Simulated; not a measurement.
Reactions of C₃H₉BO (`CCCBO`).

Computed with an electronic-structure code on PBE0-D4/def2-TZVP structures; ΔE is electronic, products minus reactants. CCSD(T)/CBS adds triple-zeta CCSD(T) − MP2 to the extrapolated MP2 energy (def2 sets, frozen cores). This one scheme is used for every species. Double bonds are as drawn, so ΔE can hold a change between cis and trans. Functionals use def2-TZVPP. For Ge, Mg, Se outer-core shells are correlated without core-valence functions, which leaves a few kJ/mol of doubt a bond. Scalar relativity is left out up to krypton. One conformer a species, not always the lowest.

| reaction | r2SCAN-D4 (kJ/mol) | CCSD/CBS(def2) (kJ/mol) | HF/CBS(def2) (kJ/mol) | CCSD(T)/CBS(def2) (kJ/mol) |
| --- | --- | --- | --- | --- |
| `CCCBO` + `[OH][MgH]` → `C[O][MgH]` + `CCBO` | 60 | 64 | 46 | 65 |
| `CCCBO` + `OC#CO` → `OBC#CO` + `CCCO` | -95 | -93 | -102 | -94 |
| `CCCBO` + `[SiH3]N[SiH3]` → `OBN([SiH3])[SiH3]` + `CCC` | -112 | -111 | -114 | -111 |
| `CCCBO` + `C/C=[N]\[GeH3]` → `OB/C=[N]/[GeH3]` + `CCCC` | 17 | 11 | 4 | 11 |
| `CCCBO` + `F[SiH](F)[AlH2]` → `OB[SiH](F)[AlH2]` + `CCCF` | 238 | 251 | 250 | 250 |
| `CCCBO` → `BCC(C)O` | 216 | 213 | 206 | 214 |
| `CCCBO` + `C/C=N/C` → `C/N=C(\C)BO` + `CCC` | 5 | 6 | 11 | 4 |
| `CCCBO` + `OC(F)[SeH]` → `COC(F)[SeH]` + `CCBO` | 56 | 55 | 42 | 56 |
| `CCCBO` + `CCOC#N` → `CCOBO` + `CCCC#N` | -193 | -208 | -217 | -204 |
| `CCCBO` + CH₃OH → `CCCOC` + `BO` | 70 | 70 | 55 | 71 |

Largest T1 diagnostic: 0.015, for `OBC#CO`.

Wall-clock times of runs on species here (4 to 15 atoms): PBE0-D4/def2-TZVPP single point (27 runs), 0.4 to 12 s each; PBE0-D4/def2-TZVP vibrational analysis (20 runs), 4.2 s to 5.5 min each. They ran on 2 to 4 threads of various AMD EPYC, Arm Neoverse and Intel Xeon processors (where recorded). Some hosts were shared, so the times are rough. The program was a development build.
